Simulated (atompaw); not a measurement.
## Building the PAW (atompaw) potential for vanadium (PBEsol, scalar-relativistic).

The input file (atompaw 4.2.0.5):

```
V 23
GGA-PBESOL scalarrelativistic loggrid 1500 logderivrange -2 5 176
4 4 3 0 0 0
4 1 0
3 2 3
0 0 0
c
c
c
v
c
c
v
v
2
3.00 2.30 2.75 2.15
y
0.55
n
y
0.6
n
y
2.75
n
custom polynom gramschmidtortho gaussian
3 0 troulliermartins
2.50
3.00
3.00
3.00
2.45
2.45
PWSCFOUT
UPFDX 0.0125d0 UPFXMIN -7.d0 UPFZMESH 23.d0
END
```

Command:

```bash
atompaw < V.input > V.log
```

The program printed (summary file):

```
[... start of the log left out ...]
   Valence                  :      -94.93162669162194

 PAW parameters:
       lmax =            2
         rc =    3.0128553059558079
        irc =         1101
   rc_shape =    2.3160732132041875
    rc_vloc =    2.7524126374143512
    rc_core =    2.1509258434835821
   Vloc: Norm-conserving Troullier-Martins with l= 3;e=   0.0000E+00
   Projector type: polynomial pseudization + Gram-Schmidt ortho.
   Gaussian compensation charge shape with gausstol =   1.0000E-04

 Number of basis functions     6
 No.   n  nodes  l      Energy         Cp coeff         Occ
  1    4    3    0   -0.3466222E+00  0.1000000E+01  0.2000000E+01
  2  999    4    0    0.5500000E+00 -0.4473742E-01  0.0000000E+00
  3    4    2    1   -0.1047663E+00  0.1000000E+01  0.0000000E+00
  4  999    3    1    0.6000000E+00  0.6541483E-02  0.0000000E+00
  5    3    0    2   -0.3810135E+00  0.1000000E+01  0.3000000E+01
  6  999    1    2    0.2750000E+01 -0.1178078E+00  0.0000000E+00

 Eigenvalues of overlap operator (in the basis of projectors):
    1       -1.85878323E-01
    2        5.51929227E-01
    3        8.08801041E-01
    4        1.09020587E+00
    5        1.01485636E+01
    6        2.43617688E+01

The overlap operator has at least one negative eigenvalue!
It might be not positive definite...
Program is stopping.
This probably means that your projectors are too similar
or that your PAW basis is incomplete.
Advice: try to change your input parameters (f.i. : reference energies).
```

The run stopped because the overlap operator built from these waves and projectors is not positive definite.

The run took about 4.7 s on one core of a shared server CPU.
